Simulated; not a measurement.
Species: Sm IV. Configuration: [Xe] 4f(5/2: 4, 7/2: 0) 5d(3/2: 1, 5/2: 0) (not the ground configuration). All-electron calculation, Dirac Kohn-Sham, relativistic LDA (MacDonald-Vosko exchange, VWN5 correlation), spin-unpolarised, spherical densities, finite nucleus; Fermi nuclear charge, rms radius 5.0819 fm. Program: a radial shooting solver on a logarithmic mesh with Libxc functionals.

X-ray form factor f0, the Fourier transform of the density (f0(0) = 59):

sin(theta)/lambda (1/angstrom)  f0 (electrons)
0.05                                    58.299
0.1                                     56.345
0.15                                    53.511
0.2                                     50.234
0.25                                    46.885
0.3                                     43.704
0.4                                     38.209
0.5                                     33.807
0.6                                     30.162
0.8                                     24.372
1                                       20.277
1.25                                    16.999
1.5                                     14.765
2                                       11.059

The calculation behind this took 0.11 s of wall time on one thread (processor not recorded).
